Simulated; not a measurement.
**Ligand exchange: C4H9Cl + C3H8Mg → C4H10 + C3H7ClMg**

Species: C4H9Cl (2-chloro-2-methylpropane) `CC(C)(C)Cl`, singlet; C3H8Mg `C[CH](C)[MgH]`, singlet; C4H10 (isobutane) `CC(C)C`, singlet; C3H7ClMg `C[CH](C)[Mg][Cl]`, singlet. The partners trade Cl for H: C–Cl and Mg–H bonds give way to C–H and Mg–Cl.

Shapes, held fixed at every level: PBE0-D4/def2-TZVP. Programs: an electronic-structure code. The zero-point and thermal change to 298 K, harmonic and unscaled (PBE0-D4/def2-TZVP), is +15.4 kJ/mol.

Task: Estimate ΔH(298 K) of this reaction.

Result: The highest level, CCSD(T)/def2-TZVPP, gives ΔH(298 K) = -230.5 kJ/mol; the levels span -254.6 to -213.4. The column of differences is taken from that level and isn't an error. No measured value is set beside it here. Outer-core shells of Mg are correlated in most correlated rows, in sets that cover them unevenly. Core time is wall time times threads, on shared x86 and Arm servers, and rough.

```csv
level,kind,ΔH(298 K) (kJ/mol),less CCSD(T)/def2-TZVPP,core time (sum over the molecules)
HF/def2-TZVPP,Hartree–Fock,-254.6,-24.1,–
SPW92/def2-TZVPP,LDA,-213.4,+17.1,55 s
PBE-D4/def2-TZVPP,GGA,-222.8,+7.7,84 s
r2SCAN-D4/def2-TZVPP,meta-GGA,-234.7,-4.2,1.8 min
B3LYP-D4/def2-TZVPP,global hybrid,-231.4,-0.9,2 min
B2PLYP/def2-TZVPP,double hybrid,-239.3,-8.8,1.9 min
CCSD/def2-SVP,coupled cluster or CI,-246.5,-16.0,–
CCSD(T)/def2-TZVPP,coupled cluster or CI,-230.5,0.0,41 min
```

Time and hardware: 32 timed runs behind this (inputs of 12 to 14 atoms) took 0.85 s to 5.2 min of wall time each (median 5.2 s), on 4 threads of various Arm Neoverse and Intel Xeon processors. Of these: PBE-D4/def2-TZVPP single point (4 runs), 1.5 to 15 s each; CCSD(T)/def2-TZVPP single point (4 runs), 37 s to 3.8 min each. This isn't a like-for-like benchmark. The hosts were shared, so the times are rough. The program was a development build.
